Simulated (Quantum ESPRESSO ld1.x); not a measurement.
Results of a calculation; reference values are marked as such.
The aim is the californium ion Cf3+ in [Rn] 5f9. What will ld1.x (Quantum ESPRESSO 7.5) do with this input?

```
 &input
    zed=98.0,
    iswitch=1,
    rel=1,
    dft='PW',
    config='[Rn] 5f9 5g1',
    prefix='ld1',
    max_out_wfc=37,
    file_charge='ld1.rho',
 /
```

Answer. Refused. The program stops in el_config with "l not found:G": the config string knows s, p, d and f alone.

Output (excerpt):

```
     Program LD1 v.7.5 starts

 %%%%%%%%%%%%%%%%%%%%%%%%%%%%%%%%%%%%%%%%%%%%%%%%%%%%%%%%%%%%%%%%%%%%%%%%%%%%%%
     Error in routine el_config (17):
     l not found:G
 %%%%%%%%%%%%%%%%%%%%%%%%%%%%%%%%%%%%%%%%%%%%%%%%%%%%%%%%%%%%%%%%%%%%%%%%%%%%%%

     stopping ...
```

Run on one thread of a shared host, so times are rough (Intel(R) Xeon(R) Processor @ 2.60GHz): 0.49 s of CPU time, 0.51 s wall, peak memory 26 MiB.
